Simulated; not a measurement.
Species: Bk. Configuration: [Rn] 5f9 7s2. Calculated with a radial shooting solver on a logarithmic mesh with Libxc functionals: Dirac Kohn-Sham, LDA (Slater exchange, Perdew-Wang correlation), spin-unpolarised, spherical densities, finite nucleus; open shells fill j = l - 1/2 first; Fermi nuclear charge, rms radius 5.82 fm (estimated from 0.836 A^(1/3) + 0.57 fm).

Radial electron density D(r) = 4 pi r^2 rho(r):

r (bohr),D(r) (e/bohr)
0.0008483,24.91
0.001187,37.74
0.001648,55.07
0.002306,78.10
0.003201,104.5
0.00448,131.4
0.006219,150.5
0.008702,154.7
0.01208,144.2
0.0169,135.1
0.02347,150.7
0.03284,183.4
0.04558,184.3
0.06379,156.1
0.08855,172.1
0.1239,179.7
0.172,125.3
0.2407,133.6
0.3341,113.6
0.4676,54.47
0.6491,45.17
0.9083,29.24
1.261,16.10
1.764,7.659
2.449,2.599
3.427,0.9763
4.758,0.4164
6.658,0.09169
9.242,0.007504
12.93,0.0001498

D(r) has 4 maxima, at r = 0.00797, 0.0388, 0.109, 0.267 bohr, and minima at 0.0168, 0.0685, 0.192 bohr, inside which lie 2.10, 10.83, 30.25 electrons.

Time and hardware: the run behind this needed 0.31 s of wall time on one thread of Arm Neoverse N1. The host was shared with other jobs, which can slow a run.
